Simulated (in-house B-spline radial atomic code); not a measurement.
Inner levels of actinium as electrons are removed. A shift is the extra binding of the orbital against the neutral atom ([Rn] 6d1 7s2). The density at the nucleus is averaged over the nuclear charge. Computed with a radial B-spline atomic code at the basis-set limit: Dirac-Hartree-Fock, average of the configuration, finite nuclei.

```json
{"ion": "Ac55+", "configuration": "[Ar] 3d10 4s2 4p4", "shift of 3p3/2 (eV)": "2908.1", "shift of 3s1/2 (eV)": "2927.67", "shift of 2s1/2 (eV)": "3070.85", "radius of 3p3/2 (bohr)": "0.15936", "radius of 3s1/2 (bohr)": "0.15194", "radius of 2s1/2 (bohr)": "0.059337", "Σ<r²> (bohr²)": "1.1387", "change of density at nucleus (bohr⁻³)": "5820.46"}
{"ion": "Ac56+", "configuration": "[Ar] 3d10 4s2 4p3", "shift of 3p3/2 (eV)": "2998.77", "shift of 3s1/2 (eV)": "3019.61", "shift of 2s1/2 (eV)": "3175.14", "radius of 3p3/2 (bohr)": "0.15918", "radius of 3s1/2 (bohr)": "0.15182", "radius of 2s1/2 (bohr)": "0.059324", "Σ<r²> (bohr²)": "1.0206", "change of density at nucleus (bohr⁻³)": "6076.18"}
{"ion": "Ac57+", "configuration": "[Ar] 3d10 4s2 4p2", "shift of 3p3/2 (eV)": "3090.1", "shift of 3s1/2 (eV)": "3112.22", "shift of 2s1/2 (eV)": "3280.35", "radius of 3p3/2 (bohr)": "0.15899", "radius of 3s1/2 (bohr)": "0.15169", "radius of 2s1/2 (bohr)": "0.059311", "Σ<r²> (bohr²)": "0.90452", "change of density at nucleus (bohr⁻³)": "6329.72"}
{"ion": "Ac58+", "configuration": "[Ar] 3d10 4s2 4p1", "shift of 3p3/2 (eV)": "?", "shift of 3s1/2 (eV)": "?", "shift of 2s1/2 (eV)": "?", "radius of 3p3/2 (bohr)": "?", "radius of 3s1/2 (bohr)": "?", "radius of 2s1/2 (bohr)": "?", "Σ<r²> (bohr²)": "?", "change of density at nucleus (bohr⁻³)": "?"}
{"ion": "Ac59+", "configuration": "[Ar] 3d10 4s2", "shift of 3p3/2 (eV)": "3274.68", "shift of 3s1/2 (eV)": "3299.43", "shift of 2s1/2 (eV)": "3493.46", "radius of 3p3/2 (bohr)": "0.15861", "radius of 3s1/2 (bohr)": "0.15142", "radius of 2s1/2 (bohr)": "0.059285", "Σ<r²> (bohr²)": "0.67797", "change of density at nucleus (bohr⁻³)": "6829.3"}
{"ion": "Ac60+", "configuration": "[Ar] 3d10 4s1", "shift of 3p3/2 (eV)": "3370.18", "shift of 3s1/2 (eV)": "3393.29", "shift of 2s1/2 (eV)": "3600.76", "radius of 3p3/2 (bohr)": "0.1584", "radius of 3s1/2 (bohr)": "0.15143", "radius of 2s1/2 (bohr)": "0.059281", "Σ<r²> (bohr²)": "0.57449", "change of density at nucleus (bohr⁻³)": "-16440.8"}
{"ion": "Ac61+", "configuration": "[Ar] 3d10", "shift of 3p3/2 (eV)": "?", "shift of 3s1/2 (eV)": "?", "shift of 2s1/2 (eV)": "?", "radius of 3p3/2 (bohr)": "?", "radius of 3s1/2 (bohr)": "?", "radius of 2s1/2 (bohr)": "?", "Σ<r²> (bohr²)": "?", "change of density at nucleus (bohr⁻³)": "?"}
{"ion": "Ac62+", "configuration": "[Ar] 3d9", "shift of 3p3/2 (eV)": "3615.25", "shift of 3s1/2 (eV)": "3641.42", "shift of 2s1/2 (eV)": "3911.2", "radius of 3p3/2 (bohr)": "0.15742", "radius of 3s1/2 (bohr)": "0.15077", "radius of 2s1/2 (bohr)": "0.059242", "Σ<r²> (bohr²)": "0.44536", "change of density at nucleus (bohr⁻³)": "-38241.7"}
{"ion": "Ac63+", "configuration": "[Ar] 3d8", "shift of 3p3/2 (eV)": "?", "shift of 3s1/2 (eV)": "?", "shift of 2s1/2 (eV)": "?", "radius of 3p3/2 (bohr)": "?", "radius of 3s1/2 (bohr)": "?", "radius of 2s1/2 (bohr)": "?", "Σ<r²> (bohr²)": "?", "change of density at nucleus (bohr⁻³)": "?"}
{"ion": "Ac64+", "configuration": "[Ar] 3d7", "shift of 3p3/2 (eV)": "3917.01", "shift of 3s1/2 (eV)": "3952.47", "shift of 2s1/2 (eV)": "4322.26", "radius of 3p3/2 (bohr)": "0.15593", "radius of 3s1/2 (bohr)": "0.14964", "radius of 2s1/2 (bohr)": "0.059173", "Σ<r²> (bohr²)": "0.39297", "change of density at nucleus (bohr⁻³)": "-34292.1"}
{"ion": "Ac65+", "configuration": "[Ar] 3d6", "shift of 3p3/2 (eV)": "4069.8", "shift of 3s1/2 (eV)": "4109.85", "shift of 2s1/2 (eV)": "4530.98", "radius of 3p3/2 (bohr)": "0.15519", "radius of 3s1/2 (bohr)": "0.14908", "radius of 2s1/2 (bohr)": "0.059138", "Σ<r²> (bohr²)": "0.36773", "change of density at nucleus (bohr⁻³)": "-32267.7"}
{"ion": "Ac66+", "configuration": "[Ar] 3d5", "shift of 3p3/2 (eV)": "4223.87", "shift of 3s1/2 (eV)": "4268.45", "shift of 2s1/2 (eV)": "4741.8", "radius of 3p3/2 (bohr)": "0.15446", "radius of 3s1/2 (bohr)": "0.14852", "radius of 2s1/2 (bohr)": "0.059101", "Σ<r²> (bohr²)": "0.34309", "change of density at nucleus (bohr⁻³)": "-30210.1"}
```

(1) Fill in the row of Ac58+.

(2) Fill in the row of Ac61+.

(3) Fill in the row of Ac63+.

## Answers

(1) shift of 3p3/2 (eV): 3182.07; shift of 3s1/2 (eV): 3205.49; shift of 2s1/2 (eV): 3386.45; radius of 3p3/2 (bohr): 0.1588; radius of 3s1/2 (bohr): 0.15155; radius of 2s1/2 (bohr): 0.059298; Σ<r²> (bohr²): 0.79031; change of density at nucleus (bohr⁻³): 6580.7.

(2) shift of 3p3/2 (eV): 3466.28; shift of 3s1/2 (eV): 3487.74; shift of 2s1/2 (eV): 3708.86; radius of 3p3/2 (bohr): 0.15818; radius of 3s1/2 (bohr): 0.15133; radius of 2s1/2 (bohr): 0.059275; Σ<r²> (bohr²): 0.47254; change of density at nucleus (bohr⁻³): -40166.8.

(3) shift of 3p3/2 (eV): 3765.49; shift of 3s1/2 (eV): 3796.33; shift of 2s1/2 (eV): 4115.67; radius of 3p3/2 (bohr): 0.15667; radius of 3s1/2 (bohr): 0.1502; radius of 2s1/2 (bohr): 0.059208; Σ<r²> (bohr²): 0.41884; change of density at nucleus (bohr⁻³): -36283.4.

Run times: 13 timed runs behind this took 0.35 to 3.4 s of wall time each (median 0.58 s), on one thread (processor not recorded).
